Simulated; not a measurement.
```yaml
crystal:
  periodic: [false, false, false]
  atoms:
    - {symbol: Pb, position_ang: [0.953506, -0.816776, 3.421094]}
    - {symbol: Pb, position_ang: [-1.550314, -1.748535, 1.747057]}
    - {symbol: Pb, position_ang: [2.316209, -1.198728, -1.452808]}
    - {symbol: Pb, position_ang: [-1.111246, -0.613648, -2.989147]}
    - {symbol: Pb, position_ang: [-1.738388, 2.404602, -0.701939]}
    - {symbol: Pb, position_ang: [1.762424, 1.956532, 1.053537]}
    - {symbol: Te, position_ang: [-0.218630, -2.574189, -0.820665]}
    - {symbol: Te, position_ang: [3.165698, -0.679654, 1.379697]}
    - {symbol: Te, position_ang: [1.011352, 1.600764, -1.979148]}
    - {symbol: Te, position_ang: [-1.045757, 1.234182, 2.124839]}
    - {symbol: Te, position_ang: [-3.544854, 0.435451, -1.782519]}
basis:
  gaussian: {orbitals: def2-TZVP, initial_orbitals: start.molden}
hamiltonian: {xc: pbe0, dispersion: d4}
scf: {omitted_lower_state_checks: [starts]}
output: {orbitals: {seedname: orbitals}}
```

The file start.molden holds the orbitals of an earlier run on this structure, at another level or in another basis.

```sh
$ dft run in.yaml --threads 4 --pin off --events-out ev --progress --plain --max-ram 6963MiB
```

Question: Does this run fit into the memory that it is given?

Answer: No. It has 550 basis functions, and the program plans for 12 GiB where 7 GiB are given.

Cost: the PBE0-D4/def2-TZVP single point behind this (11 atoms in its input) lasted 43 s of wall time on 4 threads of Intel Xeon at 2.7 GHz. The host was shared, so the time is rough. The program was a development build.
